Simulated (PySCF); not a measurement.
- NMR shieldings at PBE0/pcSseg-1/GIAO
- structure optimised with GFN2-xTB
- program: PySCF 2.14.0 with density-fitted response routines
- no solvent model, non-relativistic, one conformer, equivalent nuclei averaged

Scale: 1H (σref 31.72), 13C (σref 186.93) vs TMS (reference shieldings calculated alike). Shifts are as computed. Against solution values, carbons near 30 ppm lie about +3 ppm off and those near 130 ppm about +5 ppm. Of 1211 compounds with measured shifts, 218 miss one by over three times the rms of a fit or turn the order of signals round; such compounds aren't used in these exercises. OH and NH positions are gas-phase values without hydrogen bonding to other molecules.

Task: Order these molecules by the shift of their most deshielded carbon-bound hydrogen, lowest δ first.
A. FC(F)(F)c1ncccp1
B. C=CP(=O)(C=C)C=C
C. C#CC#CC(C)=O
D. [H]/N=C\[C@@]1([SiH3])C=CO[SiH2]1

Result: C (2.40 ppm, hydrogen on a methyl carbon α to a carbonyl), B (6.79 ppm, hydrogen on a terminal =CH2 carbon), D (8.15 ppm, hydrogen on a C=N carbon), A (9.91 ppm, hydrogen on an aromatic CH).

Task: Order these molecules by the shift of their most shielded carbon, lowest δ first.
A. C#CC#CC(C)=O
B. FC(F)(F)c1ncccp1
C. C=CP(=O)(C=C)C=C
D. [H]/N=C\[C@@]1([SiH3])C=CO[SiH2]1

Result: A (36.8 ppm, methyl carbon α to a carbonyl), D (42.1 ppm, allylic fully substituted sp3 carbon bonded to 2 Si), B (130.0 ppm, aromatic CH), C (140.0 ppm, terminal =CH2 carbon).

Task: How many 13C and 1H signals does each give (equivalence by symmetry and fast rotation, but not about amide C–N or C=N bonds)? `FC(F)(F)c1ncccp1`, `C=CP(=O)(C=C)C=C`, `[H]/N=C\[C@@]1([SiH3])C=CO[SiH2]1`, `C#CC#CC(C)=O`

Result: FC(F)(F)c1ncccp1: 5 C, 3 H; C=CP(=O)(C=C)C=C: 2 C, 3 H; [H]/N=C\[C@@]1([SiH3])C=CO[SiH2]1: 4 C, 7 H; C#CC#CC(C)=O: 6 C, 2 H.

Cost: 4 timed runs behind this (PBE0/pcSseg-1 NMR shielding; inputs of 11 to 17 atoms) took 18 to 39 s of wall time each, on one thread of Arm Neoverse N1 or Arm Neoverse V1 (where recorded). Some hosts were shared with other jobs.
